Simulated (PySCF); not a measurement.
Predicted microwave data (PBE0/pcSseg-1 in PySCF (dipole) on a GFN2-xTB geometry, gas phase) for one isomer of C6H8OSSi:

```
Rotational constants : A = 1995, B = 917.7, C = 663.1 MHz
Dipole components    : |μa| = 1.30 D, |μb| = 0.83 D, |μc| = 0.95 D
Inertial defect      : -41.82 u·Å²
κ                    : -0.62
```

Question: Which structure is it? (One computed conformer of each.)
A. `[O:1]=[CH:2][SiH2:3][CH2:4][c:5]1[cH:6][cH:7][cH:8][s:9]1` with O1–C2–Si3–C4 119°, C2–Si3–C4–C5 54°, Si3–C4–C5–C6 -97°
B. `[CH:1]#[C:2][C@@H:3]1[CH2:4][S:5][Si@@H:6]([OH:7])[C:8]1=[CH2:9]` with S5–Si6–O7–H 36°, C2–C3–C4–S5 -173°, C3–C4–S5–Si6 42°, C4–S5–Si6–O7 -145°, S5–Si6–C8–C9 -179°
C. `[O:1]=[c:2]1[cH:3][cH:4][s:5][cH:6][c:7]1[CH2:8][SiH3:9]` with C6–C7–C8–Si9 104°
D. `[CH:1]#[C:2][C:3](=[C:4]=[S:5])[SiH2:6][O:7][CH2:8][CH3:9]` with C2–C3–Si6–O7 -172°, C3–Si6–O7–C8 177°, Si6–O7–C8–C9 -173°
E. `[CH2:1]=[CH:2][c:3]1[cH:4][c:5]([S:6][SiH3:7])[cH:8][o:9]1` with C1–C2–C3–C4 179°, C4–C5–S6–Si7 -1°
F. `[SiH3:1][O:2][c:3]1[cH:4][cH:5][cH:6][cH:7][c:8]1[SH:9]` with Si1–O2–C3–C4 0°, C7–C8–S9–H 180°

Answer: B. It is C#C[C@@H]1CS[Si@@H](O)C1=C, an asymmetric top, point group C1. The candidates at the same level (rigid rotor, commonest isotopes):

```
                    SMILES  A (MHz)  B (MHz)  C (MHz)  μa (D)  μb (D)  μc (D)  Δ (u·Å²)  point group                        rotor
       C=Cc1cc(S[SiH3])co1     3072    588.7    496.9    0.16    1.72    0.02     -5.90      near Cs  near-prolate asymmetric top
C#C[C@@H]1CS[Si@@H](O)C1=C     1995    917.7    663.1    1.30    0.83    0.95    -41.82           C1               asymmetric top
         O=c1ccscc1C[SiH3]     2163    807.7    645.7    2.43    2.23    0.01    -76.66           C1               asymmetric top
       C#CC(=C=S)[SiH2]OCC     1448    771.9    512.5    1.89    1.35    0.06    -17.64           C1               asymmetric top
          [SiH3]Oc1ccccc1S     1561    996.7    612.6    1.59    1.55    0.00     -5.77           Cs               asymmetric top
         O=C[SiH2]Cc1cccs1     2140    722.0    622.5    1.94    1.01    0.30   -124.30           C1               asymmetric top
```

`C=Cc1cc(S[SiH3])co1` has A 54 % too high; `[SiH3]Oc1ccccc1S` has A 22 % too low; `O=c1ccscc1C[SiH3]` has B 12 % too low; `C#CC(=C=S)[SiH2]OCC` has A 27 % too low; `O=C[SiH2]Cc1cccs1` has B 21 % too low. No structure here is proved a minimum.

Timing: 6 timed runs behind this (PBE0/pcSseg-1 NMR shielding; inputs of 17 atoms) needed 57 s to 2.8 min of wall time each (median 72 s), on one thread of various Arm Neoverse and Intel Xeon processors. The hosts were shared, so the times are rough.
